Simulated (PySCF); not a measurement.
Geometry:
```json
{"atom": "Si1", "x (Å)": "-0.845", "y (Å)": "0.032", "z (Å)": "-0.840"}
{"atom": "S2", "x (Å)": "-0.634", "y (Å)": "-0.056", "z (Å)": "1.719"}
{"atom": "C3", "x (Å)": "-1.696", "y (Å)": "-1.416", "z (Å)": "2.236"}
{"atom": "C4", "x (Å)": "-1.625", "y (Å)": "1.318", "z (Å)": "2.330"}
{"atom": "H5", "x (Å)": "-2.647", "y (Å)": "-1.366", "z (Å)": "1.689"}
{"atom": "H6", "x (Å)": "-1.854", "y (Å)": "-1.341", "z (Å)": "3.321"}
{"atom": "H7", "x (Å)": "-1.177", "y (Å)": "-2.349", "z (Å)": "1.992"}
{"atom": "H8", "x (Å)": "-2.579", "y (Å)": "1.352", "z (Å)": "1.786"}
{"atom": "H9", "x (Å)": "-1.784", "y (Å)": "1.181", "z (Å)": "3.409"}
{"atom": "H10", "x (Å)": "-1.061", "y (Å)": "2.239", "z (Å)": "2.145"}
{"atom": "Cl11", "x (Å)": "-0.656", "y (Å)": "0.086", "z (Å)": "-2.950"}
{"atom": "S12", "x (Å)": "1.712", "y (Å)": "0.006", "z (Å)": "-0.629"}
{"atom": "C13", "x (Å)": "2.288", "y (Å)": "1.391", "z (Å)": "-1.627"}
{"atom": "C14", "x (Å)": "2.269", "y (Å)": "-1.344", "z (Å)": "-1.683"}
{"atom": "H15", "x (Å)": "1.747", "y (Å)": "1.403", "z (Å)": "-2.583"}
{"atom": "H16", "x (Å)": "3.371", "y (Å)": "1.283", "z (Å)": "-1.781"}
{"atom": "H17", "x (Å)": "2.074", "y (Å)": "2.310", "z (Å)": "-1.070"}
{"atom": "H18", "x (Å)": "1.742", "y (Å)": "-1.297", "z (Å)": "-2.646"}
{"atom": "H19", "x (Å)": "3.357", "y (Å)": "-1.258", "z (Å)": "-1.816"}
{"atom": "H20", "x (Å)": "2.022", "y (Å)": "-2.281", "z (Å)": "-1.173"}
{"atom": "Cl21", "x (Å)": "-2.957", "y (Å)": "0.051", "z (Å)": "-0.651"}
{"atom": "Cl22", "x (Å)": "-0.584", "y (Å)": "2.152", "z (Å)": "-0.542"}
{"atom": "Cl23", "x (Å)": "-0.626", "y (Å)": "-2.108", "z (Å)": "-0.658"}
```

PySCF calculation with NMR shieldings at PBE0/pcSseg-1/GIAO and PBE0-D3(BJ)/def2-SVP geometry; fast rotation and ring inversion assumed for equivalent nuclei, in vacuum, one conformer, relativity neglected.

δ = σ(ref) − σ, references computed at the same level: ¹³C (σref 184.41), ¹H (σref 31.27), ²⁹Si (σref 351.99) vs TMS; ³³S (σref 495.66) against CS2; ³⁵Cl (σref 943.27) against HCl.

| atoms | nucleus | count | Hirshfeld charge | δ (ppm) |
| --- | --- | --- | --- | --- |
| H5/H6/H7/H8/H9/H10/H15/H16/H17/H18/H19/H20 | ¹H | 12 | 0.05 | 2.35 |
| C3/C4/C13/C14 | ¹³C | 4 | -0.12 | 28.6 |
| Cl11/Cl21 | ³⁵Cl | 2 | -0.16 | 224 |
| Si1 | ²⁹Si | 1 | 0.28 | -112.4 |
| S2/S12 | ³³S | 2 | 0.14 | ? |
| Cl22/Cl23 | ³⁵Cl | 2 | -0.15 | ? |

Q: Fill in the missing shifts.

A: 
- S2/S12: 24 ppm, sulfur bonded to 2 C, Si
- Cl22/Cl23: 323 ppm, chlorine bonded to Si

Shifts are as computed. Against solution values, carbons near 30 ppm lie about +2 ppm off and those near 130 ppm about +5 ppm. Of 1313 compounds with measured shifts, 239 miss one by over three times the rms of a fit or turn the order of signals round; such compounds aren't used in these exercises.

Cost: the PBE0/pcSseg-1 NMR shielding run behind this (23 atoms in its input) took 43 s of wall time on 2 threads of AMD EPYC 9R45, with a peak memory of 2.5 GiB. The host was shared, so the time is rough.
